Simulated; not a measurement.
The gradient vanishes at this geometry of Al(Me)H.

```xyz
6

Al    -0.9323    -0.8798     0.0000
C      0.7517     0.1797     0.0000
H      1.6551     0.7809     0.0000
H      0.9564    -0.8974     0.0000
H     -0.1578     0.7943     0.0000
H     -2.2731     0.0224     0.0000
```
Charge 0, spin multiplicity 2.

Q: Minimum or saddle, according to PBE/def2-TZVP, unrestricted?

A: First-order saddle, 1169i cm⁻¹. Harmonic wavenumbers (cm⁻¹): 1169i, 71, 434, 554, 578, 635, 1371, 1523, 1748, 2949, 3157, 3194. The lowest imaginary mode moves mainly H4, H5. Stepping along it and relaxing lowers the energy by 202.8 kJ/mol: the bonds are kept (that point against this one: sorted bond angles differing by up to 64°), and the point group is then Cs (minimum). At the final point <S²> = 0.75.
